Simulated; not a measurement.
Consider the ligand exchange at the Al–C bond: `[OH][AlH][CH2]N[SiH3]` + `FBS` → `[OH][AlH][S]BF` + `CN[SiH3]`.

Calculated with an electronic-structure code (gas phase, PBE0-D4/def2-TZVP geometries, no zero-point term in ΔE). CCSD(T)/CBS is the MP2 limit (def2-TZVPP, def2-QZVPP) plus CCSD(T) − MP2 in def2-TZVPP, frozen cores. This one scheme is used for every species. Functionals use def2-TZVPP. B3LYP here is the variant with VWN-RPA as its local correlation; programs differ in this. One conformer a species, not always the lowest. Close contacts that the SMILES don't draw, and that count in the energies: F···Al 2.04 Å in `[OH][AlH][S]BF`.

`[OH][AlH][CH2]N[SiH3]`:

Z-matrix (Å, degrees):
```
C
Al 1 1.994
N 1 1.467 2 108.1
H 1 1.098 2 107.7 3 -118.2
H 1 1.099 2 112.3 3 124.9
O 2 1.704 1 118.8 3 76.8
H 2 1.582 1 124.1 3 -117.1
Si 3 1.701 1 117.1 2 37.6
H 3 1.009 1 115.8 2 -169.0
H 6 0.955 2 122.8 1 -11.8
H 8 1.484 3 112.7 1 -155.6
H 8 1.518 3 102.2 1 -37.8
H 8 1.491 3 118.3 1 76.1
```

`FBS`:

```xyz
5

F    -0.855   -1.072   -1.146
B    -0.048   -0.442   -0.310
S    -0.611    1.111    0.390
H     1.016   -0.916   -0.049
H     0.498    1.318    1.115
```

`[OH][AlH][S]BF`:

Z-matrix (Å, degrees):
```
Al
S 1 2.279
B 1 2.549 2 42.0
O 1 1.689 2 117.9 3 103.4
F 1 2.035 2 75.5 3 1.1
H 1 1.567 2 119.4 3 -97.2
H 3 1.186 1 167.8 2 -174.0
H 4 0.955 1 125.0 2 -12.1
```

`CN[SiH3]`:

Cartesian coordinates in Å:
```
C -0.720 -1.191 -0.127
N -0.607 0.248 -0.025
Si 0.900 1.064 0.059
H -1.662 -1.476 -0.603
H 0.086 -1.577 -0.758
H -0.656 -1.710 0.839
H -1.400 0.685 0.416
H 1.722 0.666 -1.115
H 1.719 0.769 1.276
H 0.617 2.522 0.038
```

```
             level  ΔE (kJ/mol)  difference from CCSD(T)/CBS
            PBE-D4       -126.3                         14.5
         r2SCAN-D4       -138.2                          2.6
           PBE0-D4       -131.9                          8.9
          B3LYP-D4       -130.6                         10.2
           ωB97X-V       -135.5                          5.3
           ωB97M-V       -135.3                          5.5
            B2PLYP       -138.3                          2.5
               PBE       -128.1                         12.7
            r2SCAN       -138.9                          1.9
              PBE0       -133.6                          7.2
             B3LYP       -133.3                          7.5
     HF/def2-TZVPP       -143.7                         -2.9
    MP2/def2-TZVPP       -144.4                         -3.6
SCS-MP2/def2-TZVPP       -141.9                         -1.1
   CCSD/def2-TZVPP       -137.8                          3.0
CCSD(T)/def2-TZVPP       -138.1                          2.7
     HF/def2-QZVPP       -144.2                         -3.4
    MP2/def2-QZVPP       -146.1                         -5.3
SCS-MP2/def2-QZVPP       -143.8                         -3.0
      HF/CBS(def2)       -144.2                         -3.4
     MP2/CBS(def2)       -147.0                         -6.2
    CCSD/CBS(def2)       -140.4                          0.4
       CCSD(T)/CBS       -140.8                            0
```

Largest T1 diagnostic among the species: 0.014.

From PBE to PBE0 (25 % exact exchange), in def2-TZVPP and without D4, ΔE moves by −5.5 kJ/mol.

CCSD(T)/CBS has its own doubt, a few kJ/mol and more with outer-core shells, so smaller differences from it don't rank the levels.

Wall times of runs on species here (5 to 13 atoms): PBE-D4/def2-TZVPP single point (4 runs), 0.7 to 4.6 s each on 2 to 4 threads; B3LYP-D4/def2-TZVPP single point (4 runs), 0.9 to 8 s each on 2 to 4 threads; B97M-V/def2-TZVPP single point (3 runs), 1.7 to 16 s each on 2 threads; MP2/def2-QZVPP single point (3 runs), 28 to 38 s each on 2 to 4 threads; CCSD(T)/def2-TZVPP single point (4 runs), 4.3 s to 4.9 min each on 2 to 4 threads; CCSD(T)/def2-QZVPP single point, 3.1 min on 2 threads. The processor was Arm Neoverse V1 (where recorded). Some hosts were shared, so the times are rough. The program was a development build.
